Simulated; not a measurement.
The numbers below are computed, except where a source is named.
Spin polarisation of the 5f9 shell in Cf3+. Start: [Rn] 5f(up 4.5, down 4.5); electrons of 5f are moved from spin down to spin up, other shells keep equal spins. Level of theory: scalar-relativistic Kohn-Sham, r2SCAN, spin-polarised, spherical densities, finite nucleus; meta-GGA in the generalised Kohn-Sham scheme; Fermi nuclear charge, rms radius of each element as measured or else 0.836 A^(1/3) + 0.57 fm (a radial shooting solver on a logarithmic mesh with Libxc functionals).

moment (Bohr magnetons)	E - E(0) (eV)	e(5f up) (eV)	e(5f down) (eV)	6p down minus up (eV)
0	0.000	-32.741	-32.741	0.000
1	-0.203	-33.135	-32.322	0.416
2	-0.814	-33.503	-31.875	0.833
3	-1.833	-33.846	-31.399	1.254
4	-3.262	-34.164	-30.895	1.679
5	-5.105	-34.457	-30.359	2.111

At moment 5 the spin-polarisation energy is -5.105 eV and the 5f exchange splitting 4.099 eV, that is 0.820 eV per Bohr magneton; E = -I m^2/4 would give I = 0.817 eV.

Cost: 6 timed runs behind this took 0.25 s of wall time each, on one thread (processor not recorded).
